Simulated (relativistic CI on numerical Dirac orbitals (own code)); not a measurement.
## Energy levels of Mt⁹⁹⁺

Method of calculation: Dirac-Coulomb-Breit CI, orbitals from a KLI potential per configuration, a model potential for QED, unscaled Slater integrals (own radial code, finite nucleus).

Configuration list (outside the closed core 1s2): 2s2.2p6, 2s2.2p5.3s, 2s2.2p5.3p, 2s2.2p5.3d, 2s.2p6.3s, 2s2.2p5.4s, 2s.2p6.3p, 2s2.2p5.4p, 2s2.2p4.3s2, 2s2.2p5.4d, 2s2.2p5.4f, 2s.2p6.3d, 2s2.2p4.3s.3p, 2s2.2p4.3s.3d, 2s2.2p4.3p2, 2s2.2p4.3p.3d. Levels of other configurations are missing.

```csv
No.,Configuration,Term,J,E (eV),%,Lifetime (s),jj configuration (%)
1,2s2.2p6,1S,0,0.0,100,,closed (100)
2,2s2.2p5.3s,3P°,2,17453.1,100,6.20e-12,2p3/2^3 3s (100)
3,2s2.2p5.3s,1P°,1,17469.2,67,8.26e-16,2p3/2^3 3s (100)
4,2s2.2p5.3p,3D,2,17730.9,50,1.14e-13,2p3/2^3 3p1/2 (100)
5,2s2.2p5.3p,3P,1,17733.0,50,4.29e-13,2p3/2^3 3p1/2 (100)
6,2s2.2p5.3p,3D,3,20403.4,100,9.62e-15,2p3/2^3 3p3/2 (100)
7,2s2.2p5.3p,1P,1,20405.8,56,9.68e-15,2p3/2^3 3p3/2 (100)
8,2s2.2p5.3p,3P,2,20428.3,67,8.59e-15,2p3/2^3 3p3/2 (100)
9,2s2.2p5.3p,1S,0,20531.3,65,8.47e-15,2p3/2^3 3p3/2 (100)
10,2s2.2p5.3d,3P°,0,20667.2,100,1.32e-14,2p3/2^3 3d3/2 (100)
11,2s2.2p5.3d,3F°,3,20672.7,53,1.31e-14,2p3/2^3 3d3/2 (100)
12,2s2.2p5.3d,3P°,1,20680.2,57,8.53e-16,2p3/2^3 3d3/2 (100)
13,2s2.2p5.3d,3D°,2,20692.4,54,1.29e-14,2p3/2^3 3d3/2 (100)
14,2s2.2p5.3d,3F°,4,21177.5,100,5.19e-13,2p3/2^3 3d5/2 (100)
15,2s2.2p5.3d,1D°,2,21192.6,47,1.90e-13,2p3/2^3 3d5/2 (100)
16,2s2.2p5.3d,3D°,3,21207.9,71,4.96e-13,2p3/2^3 3d5/2 (100)
17,2s2.2p5.3d,1P°,1,21249.4,62,7.09e-17,2p3/2^3 3d5/2 (100)
18,2s2.2p5.4s,3P°,2,26403.2,100,1.77e-15,2p3/2^3 4s (100)
19,2s2.2p5.4s,1P°,1,26408.4,67,9.95e-16,2p3/2^3 4s (100)
20,2s2.2p5.4p,3D,2,26514.0,50,1.47e-15,2p3/2^3 4p1/2 (100)
21,2s2.2p5.4p,3P,1,26515.0,50,1.46e-15,2p3/2^3 4p1/2 (100)
22,2s2.2p5.3s,3P°,0,26905.3,100,1.28e-13,2p1/2 2p3/2^4 3s (100)
23,2s2.2p5.3s,3P°,1,26906.7,67,3.23e-15,2p1/2 2p3/2^4 3s (100)
24,2s2.2p5.3p,3D,1,27161.2,74,1.35e-13,2p1/2 2p3/2^4 3p1/2 (100)
25,2s2.2p5.3p,3P,0,27269.2,64,4.00e-14,2p1/2 2p3/2^4 3p1/2 (98)
26,2s2.2p5.4p,1P,1,27604.6,55,4.04e-15,2p3/2^3 4p3/2 (99)
27,2s2.2p5.4p,3D,3,27605.5,100,5.53e-15,2p3/2^3 4p3/2 (100)
28,2s2.2p5.4p,3P,2,27615.0,67,5.41e-15,2p3/2^3 4p3/2 (100)
29,2s2.2p5.4p,1S,0,27650.7,64,9.36e-15,2p3/2^3 4p3/2 (96)
30,2s2.2p5.4d,3P°,0,27705.3,100,1.67e-15,2p3/2^3 4d3/2 (100)
31,2s2.2p5.4d,3F°,3,27707.2,53,1.78e-15,2p3/2^3 4d3/2 (100)
32,2s2.2p5.4d,3P°,1,27709.9,57,1.00e-15,2p3/2^3 4d3/2 (100)
33,2s2.2p5.4d,3D°,2,27714.5,54,1.79e-15,2p3/2^3 4d3/2 (100)
34,2s.2p6.3s,3S,1,27799.7,99,7.72e-16,2s 3s (99)
35,2s.2p6.3s,1S,0,27882.7,97,7.05e-16,2s 3s (97)
36,2s2.2p5.4d,3F°,4,27925.7,100,1.44e-15,2p3/2^3 4d5/2 (100)
37,2s2.2p5.4d,1D°,2,27931.3,47,1.44e-15,2p3/2^3 4d5/2 (100)
38,2s2.2p5.4d,3D°,3,27937.1,71,1.44e-15,2p3/2^3 4d5/2 (100)
39,2s2.2p5.4d,1P°,1,27951.8,61,1.89e-16,2p3/2^3 4d5/2 (100)
40,2s2.2p5.4f,3G,4,27974.8,53,6.63e-16,2p3/2^3 4f5/2 (100)
41,2s2.2p5.4f,3D,1,27976.0,100,6.69e-16,2p3/2^3 4f5/2 (100)
42,2s2.2p5.4f,3F,2,27979.6,50,6.61e-16,2p3/2^3 4f5/2 (100)
43,2s2.2p5.4f,3F,3,27981.2,50,6.64e-16,2p3/2^3 4f5/2 (100)
44,2s2.2p5.4f,3G,5,28073.2,100,7.11e-16,2p3/2^3 4f7/2 (100)
45,2s.2p6.3p,3P°,1,28074.6,67,2.21e-16,2s 3p1/2 (100)
```

Energies count from the lowest computed level; ° marks odd parity; lifetimes are radiative, by E1, M1, E2, M2 decay to levels of this space only. Filled j subshells are mostly left out of the jj labels.

The mean weight of the leading LS term, summed over parents, in these 45 levels is 71 %, and that of the leading jj configuration (from the same eigenvectors) 100 %, so jj coupling describes them better and the LS labels are nominal.

At this charge energies of transitions that change n are usually good to better than 1 %, and those within a shell (Δn = 0) to a few per cent.

LS names give the leading component of a level, which can be under half, so a name can repeat, a term be missing and a line seem to break the LS rules.

The calculation behind this took 0.78 s of wall time on one thread (processor not recorded).
